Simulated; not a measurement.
Kinetic energies: the exact non-interacting value of the Kohn-Sham orbitals and orbital-free approximations, in hartree. Species: Pd [Kr] 4d10; Bh [Rn] 5f14 6d5 7s2; H 1s1. Method: non-relativistic Kohn-Sham, exchange-only LDA, spin-polarised, spherical densities, point nucleus; computed with a radial shooting solver on a logarithmic mesh with Libxc functionals. Every spin shell is full or empty, so the densities are truly spherical. Functionals are evaluated on that one density, not self-consistently.

functional         Pd       Bh         H
exact         4931.01  36715.9  0.457079
Thomas-Fermi   4663.2    35177   0.41512
TF + vW/9      4897.0    36486   0.46591
TF + vW/5      5084.0    37533   0.50654
LC94           4934.0    36731   0.46394
APBEK          4936.9    36736   0.46339
revAPBEK       4946.1    36779   0.46745
Perdew 92      4897.4    36488   0.46601
Pearson        4884.1    36441   0.44320
LKT            5906.0    41953   0.73794
PG1            5697.8    40787   0.70386
Ernzerhof      4911.3    36551   0.48257

Run times: 3 timed runs behind this needed 0.06 to 0.38 s of wall time each, on one thread (processor not recorded).
